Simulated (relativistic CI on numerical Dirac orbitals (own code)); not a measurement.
# Cm²⁸⁺: q coefficients and field-shift factors

Method of calculation: Dirac-Coulomb-Breit CI, separate exchange-only KLI orbitals for each configuration, derivatives by finite differences, unscaled Slater integrals, QED left out (own radial code, finite nucleus).

CI space (outside the closed core [Kr] 4d10 4f14): 5s2 5p6, 5s2 5p5 5d, 5s 5p6 5d, 5s2 5p5 5f, 5s 5p6 5f, 5p6 5d2, 5p5 5d3, 5p5 5d2 5f. Double excitations out of closed p, d and f shells are left out; levels of such configurations are missing from the list, as are those of other unlisted configurations, and high levels can miss mixing partners.

With x = (α/α₀)² − 1 an excitation energy changes as ω = ω₀ + qx; K = 2q/ω₀ is the relative enhancement. Terms are leading LS components, so labels can repeat. The field-shift factor is F = δν/δ⟨r²⟩ for the transition from the lowest level.

Lowest level 5s2 5p6 1S_0.

| Level | ω₀ (cm⁻¹) | q (cm⁻¹) | K | F (GHz/fm²) |
| --- | --- | --- | --- | --- |
| 5s2 5p5 5d 3P°_0 | 880539 | 44820 | 0.102 | 49.6 |
| 5s2 5p5 5d 3P°_1 | 906818 | 53270 | 0.117 | 50.9 |
| 5s2 5p5 5d 3F°_3 | 922279 | 47060 | 0.102 | 47.2 |
| 5s2 5p5 5d 3D°_2 | 929284 | 47190 | 0.102 | 49.7 |
| 5s2 5p5 5d 3F°_4 | 1025434 | 172100 | 0.336 | 61.3 |
| 5s2 5p5 5d 1D°_2 | 1039133 | 172100 | 0.331 | 65.2 |
| 5s2 5p5 5d 3D°_3 | 1068152 | 170500 | 0.319 | 67.4 |
| 5s2 5p5 5d 1P°_1 | 1165653 | 195000 | 0.335 | 44.9 |
| 5s2 5p5 5d 3F°_2 | 1622041 | 1.082e+06 | 1.33 | -620 |
| 5s2 5p5 5d 1P°_1 | 1728707 | 1.039e+06 | 1.2 | -579 |
| 5s2 5p5 5d 3P°_2 | 1749812 | 1.208e+06 | 1.38 | -600 |
| 5s2 5p5 5d 3F°_3 | 1762085 | 1.206e+06 | 1.37 | -601 |
| 5s2 5p5 5f 3D_1 | 2150341 | 410300 | 0.382 | -1070 |
| 5s2 5p5 5f 3D_2 | 2182785 | 380200 | 0.348 | -862 |
| 5s2 5p5 5f 3G_4 | 2221315 | 163500 | 0.147 | 136 |
| 5s2 5p5 5f 3F_3 | 2227486 | 244400 | 0.219 | -162 |
| 5s2 5p5 5f 3G_5 | 2236603 | 188700 | 0.169 | 141 |
| 5s2 5p5 5f 1F_3 | 2243920 | 209700 | 0.187 | 0.394 |
| 5s2 5p5 5f 3F_4 | 2270952 | 188000 | 0.166 | 143 |
| 5s2 5p5 5f 1D_2 | 2290000 | 228100 | 0.199 | -92.1 |
| 5s 5p6 5d 3D_1 | 2348898 | 987200 | 0.841 | -3910 |
| 5s 5p6 5d 3D_2 | 2351085 | 1.015e+06 | 0.863 | -4030 |
| 5s 5p6 5d 3D_3 | 2439100 | 1.258e+06 | 1.03 | -4610 |

At this charge energies of transitions that change n are usually good to better than 1 %, and those within a shell (Δn = 0) to a few per cent.
